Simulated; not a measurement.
Reaction (formal exchange of groups at a B–O bond): `[SiH3]OBC=S` + `[SiH3][SiH3]` → `[SiH3][SiH2]BC=S` + `O[SiH3]`

Program: an electronic-structure code. Geometries: PBE0-D4/def2-TZVP. ΔE: electronic, gas phase. CCSD(T)/CBS adds triple-zeta CCSD(T) − MP2 to the extrapolated MP2 energy (def2 sets, frozen cores). Functionals use def2-TZVPP. Each species was taken in one conformer, which may not be the lowest. Close contacts that the SMILES don't draw, and that count in the energies: S···B 2.18 Å in `[SiH3][SiH2]BC=S`.

`[SiH3]OBC=S`:

```xyz
10

Si    0.717    0.973   -1.519
O     0.525    0.068   -0.140
B    -0.573   -0.330    0.534
C    -0.373   -1.195    1.830
S    -1.617   -1.714    2.717
H     1.523    2.165   -1.167
H    -0.609    1.379   -2.050
H     1.440    0.141   -2.508
H    -1.675   -0.034    0.162
H     0.643   -1.453    2.142
```

`[SiH3][SiH3]`:

Z-matrix (Å, degrees):
```
Si
Si 1 2.338
H 1 1.488 2 110.3
H 1 1.488 2 110.3 3 120.0
H 1 1.488 2 110.3 3 -120.0
H 2 1.488 1 110.3 3 59.9
H 2 1.488 1 110.3 3 179.9
H 2 1.488 1 110.3 3 -60.1
```

`[SiH3][SiH2]BC=S`:

```xyz
12

Si   -1.664   -0.454   -1.259
Si    0.453    0.457   -0.856
B     1.178   -0.352    0.843
C     1.326    0.502    2.079
S    -0.156    0.007    2.534
H    -2.584   -0.112   -0.139
H    -2.259    0.060   -2.523
H    -1.569   -1.937   -1.349
H     0.317    1.940   -0.754
H     1.345    0.161   -2.016
H     1.633   -1.460    0.833
H     1.980    1.187    2.609
```

`O[SiH3]`:

```xyz
6

O    -0.683    0.183    1.069
Si    0.299   -0.148   -0.212
H    -1.443    0.745    0.917
H    -0.437   -0.849   -1.301
H     1.372   -1.022    0.313
H     0.891    1.092   -0.786
```

CCSD(T)/CBS gives +30.3 kcal/mol.

Q: Another level gave +26.3 kcal/mol. Which?
A. SCS-MP2/def2-TZVPP
B. CCSD(T)/def2-TZVPP
C. PBE0/def2-TZVPP
D. PBE-D4/def2-TZVPP

A: C. PBE0 26.3, SCS-MP2/def2-TZVPP 33.6, PBE-D4 21.9, CCSD(T)/def2-TZVPP 31.4 kcal/mol.

Largest T1 diagnostic among the species: 0.020.

In def2-TZVPP, CCSD(T) changes the Hartree–Fock value by −12.6 kcal/mol (the triples alone add −2.5 kcal/mol) and MP2 changes it by −14.1 kcal/mol. The D4 term adds −2.1 kcal/mol with B3LYP and −1.2 kcal/mol with PBE0; it sums over pairs of atoms, weighted by their polarisabilities, and B3LYP, whose exchange is more repulsive, gets the larger term.

CCSD(T)/CBS has its own doubt, a few kJ/mol and more with outer-core shells, so smaller differences from it don't rank the levels.

B3LYP here is the variant with VWN-RPA as its local correlation; programs differ in this.

Wall times of runs on species here (6 to 12 atoms): PBE-D4/def2-TZVPP single point (4 runs), 1.1 to 2.8 s each; PBE0-D4/def2-TZVPP single point (4 runs), 1 to 3.5 s each; CCSD(T)/def2-TZVPP single point (4 runs), 5.5 s to 2.4 min each; PBE0-D4/def2-TZVP vibrational analysis (3 runs), 20 to 68 s each; PBE0-D4/def2-TZVP relaxation (4 runs), 6 s to 1.7 min each. They ran on 2 to 4 threads of Arm Neoverse V2 or Intel Xeon 6975P-C (where recorded). Some hosts were shared with other jobs. The program was a development build.
